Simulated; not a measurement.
Question: Es47+, 52 electrons, occupied as [Kr] 4d10 4f6 (the NIST ground configuration). Calculated with a radial shooting solver on a logarithmic mesh with Libxc functionals: non-relativistic Kohn-Sham, TPSS, spin-polarised, spherical densities, point nucleus; open shells are filled with parallel spins first (spin-orbit coupling, left out, can overturn this in heavy ions); meta-GGA in the generalised Kohn-Sham scheme; relativity is left out, which matters for an element this heavy. Some entries of the table are withheld. Estimate them.

orbital,occ.,eigenvalue (eV),r(max) (bohr),<r> (bohr)
1s down,1,-119095.5,0.01014,0.01526
1s up,1,-119095.5,0.01014,0.01526
2s up,1,-22645.39,0.05473,0.06369
2s down,1,-22644.88,0.05472,0.06369
2p up,3,-22022.68,0.04233,0.05367
2p down,3,-22022.37,0.04233,0.05367
3s up,1,-7319.440,0.1468,0.1567
3s down,1,-7305.739,0.1467,0.1565
3p up,3,-7015.566,0.1373,0.1483
3p down,3,-7003.197,0.1372,0.1481
3d up,5,-6452.405,0.1068,0.1281
3d down,5,-6443.481,0.1066,0.1279
4s up,1,-3203.881,0.3084,0.3153
4s down,1,-3191.856,0.3086,0.3158
4p up,3,-3060.081,0.3034,0.3115
4p down,3,-3047.565,0.3037,0.3121
4d up,5,(1),0.2877,0.3004
4d down,5,(2),0.2881,0.3013
4f up,6,-2450.457,0.2344,0.2739
4f down,0,-2432.699,0.2350,0.2748
5s up,0,-1785.310,0.5609,0.5491
5s down,0,-1780.305,0.5621,0.5504
5p up,0,-1716.160,0.5636,0.5519
5p down,0,-1711.080,0.5650,0.5533

Answer: 
(1) 4d up eigenvalue (eV): -2797.167
(2) 4d down eigenvalue (eV): -2783.189

The calculation behind this took 0.16 s (wall time) on one thread (processor not recorded).
